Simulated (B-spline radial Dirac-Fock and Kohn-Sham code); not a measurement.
**Hs⁸⁶⁺: eigenvalues, ΔSCF and the reference**

System: hassium as Hs⁸⁶⁺, [Ar] 3d4 (predicted ground configuration).

The density-functional columns are spherical, spin-unpolarised Dirac-Kohn-Sham results without Breit or QED terms: −ε is minus the orbital energy of the initial state and ΔSCF the difference of two total energies. The reference in the last column comes from Dirac-Fock ΔSCF + Breit + QED. All numbers are from a radial B-spline solver, in eV; a selection of levels is shown. The Kohn-Sham columns are given as differences from the reference. For the 1s level of heavy atoms much of the gap between ΔSCF and the reference is the Breit and QED part, -1316.4 eV here; for other levels the error of the functional can be larger.

```
     level  LDA −ε − DF  LDA ΔSCF − DF  Dirac-Fock
    K (1s)       +248.4        +1348.1    180885.6
   L1 (2s)       -204.5          +59.6     42380.6
L2 (2p1/2)        -85.6         +254.9     41389.4
L3 (2p3/2)       -182.3          +63.5     32569.2
   M1 (3s)       -120.8          -14.7     16158.1
M2 (3p1/2)        -66.2          +49.1     15737.7
M3 (3p3/2)        -87.3           +9.1     13413.9
 M4,5 (3d)        -96.0          +14.5     12654.7
```

Values without a named source are computed, but for edge energies of neutral atoms, which are taken from tables.
